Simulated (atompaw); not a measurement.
Cutoff test, lead (Pb), PAW (atompaw)

```
Element                 : lead
Generator               : atompaw 4.2.0.5
Type                    : PAW
Functional              : PBE
Relativity              : scalar-relativistic
Frozen core             : [Xe] 4f14
Valence charge          : 14
Reference configuration : 5d10 6s2 6p2
Partial waves           : 6s (bound): rc 2.50 bohr; 6s channel at 0.95 Ry: rc 1.95 bohr; 6p (bound): rc 2.50 bohr; 6p channel at 1.15 Ry: rc 2.50 bohr; 5d (bound): rc 2.50 bohr; 5d channel at -0.4 Ry: rc 2.50 bohr
Local potential         : vpsmatchnc scheme with l = 3 at -0.5 Ry, radius 1.75 bohr
Core correction         : smooth core density matched at 1.30 bohr
Augmentation charge     : sinc compensation charge, radius 2.15 bohr; PAW radius 2.50 bohr; waves and projectors: custom polynom2 7 10 vanderbiltortho
```

The pseudo-atom Hamiltonian at the reference potential is diagonalised in spherical Bessel functions j_l(qr) that vanish at 20 bohr, with q² up to the cutoff. All-electron valence levels (Ry): 6s -0.8849, 6p -0.2571, 5d -1.5565.

**Question.** How do the lowest levels (Ry) of each channel move with the cutoff, and are there ghosts?

**Answer.**

```
cutoff (Ry)     s #1     s #2     p #1     p #2     d #1    f #1    f #2  Σ f·Δε (mRy)
          8  -0.8832  -0.0455  -0.2537   0.0219  -1.5118  0.1025  0.2209         457.5
         12  -1.9446  -0.8830  -0.2568   0.0215  -1.5302  0.1025  0.2208         267.4
         21  -3.3215  -0.8848  -0.2570   0.0215  -1.5530  0.1025  0.2208          35.6
         30  -3.3511  -0.8849  -1.1037  -0.2570  -1.5545  0.1025  0.2208          20.3
         45  -3.3777  -0.8849  -2.4348  -0.2571  -1.5558  0.1025  0.2208           6.6
         55  -3.3789  -0.8849  -2.7870  -0.2571  -1.5562  0.1025  0.2208           2.7
         80  -3.3853  -0.8849  -3.0757  -0.2571  -1.5564  0.1025  0.2208           1.0
        100  -3.3853  -0.8849  -3.1029  -0.2571  -1.5565  0.1025  0.2208           0.4
        400  -3.3858  -0.8849  -3.1098  -0.2571  -1.5565  0.1025  0.2208           0.0
```

Result: ghost states, extra bound levels that the all-electron valence spectrum of the same l lacks: s at -46.1 eV, p at -42.3 eV (a true bound ghost makes a file unfit for plane-wave use); 10 mRy is reached at 35 Ry and 1 mRy at 80 Ry.

The atompaw run behind this took 11 s of wall time on one thread (processor not recorded).
